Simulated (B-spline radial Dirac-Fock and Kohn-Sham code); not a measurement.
**Conversion-electron coefficients: Lr, 56.2 keV**

Z = 103 (lawrencium), transition energy 56.2 keV. Level of theory: a Dirac-Hartree-Slater potential of the neutral atom with a Latter tail (no hole, which puts coefficients of high multipoles low close above an edge), finite nucleus with surface currents; an atomic code on a B-spline grid. The K shell is not open to conversion at this energy. Subshells that would emit electrons below 1 keV are left out.

```
subshell  electron energy (keV)      E3      E4        E5        M1      M3
      L1                  26.05     207    2090     16900      51.5   13800
      L2                  26.91    7870  113000  1.15e+06      7.57     874
      L3                  33.81    4910   77800    915000     0.182   64800
      M1                  48.29     108    1860     26900      12.7    6290
      M2                  48.71    2990   68900  1.22e+06      2.10     525
      M3                  50.35    1690   33800    522000    0.0505   23000
      M4                  51.01     163   37300  2.34e+06   0.00583     333
      M5                  51.32     290   37300  1.91e+06   0.00281     476
      N1                  54.04    37.0     723     12000      3.64    2060
      N2                  54.24     925   23500    464000     0.603     177
      N3                  54.70     509   10800    177000    0.0145    6970
      N4                  55.01    54.9   13100    878000   0.00187     118
      N5                  55.09    99.0   13200    708000  0.000888     164
      N6                  55.51   0.240    27.5     17400  2.92e-05   0.630
      N7                  55.53  0.0964    85.5     23700  2.32e-05  0.0183
   total                          20400  452000  1.10e+07      79.9  123000
```

Question: For a pure E4 transition, what fraction of decays emits a photon?

Answer: 1/(1 + α) = 2.21e-06 with the total α = 452000; the total includes the outer subshells that are not listed.

Values without a named source are computed, but for edge energies of neutral atoms, which are taken from tables.
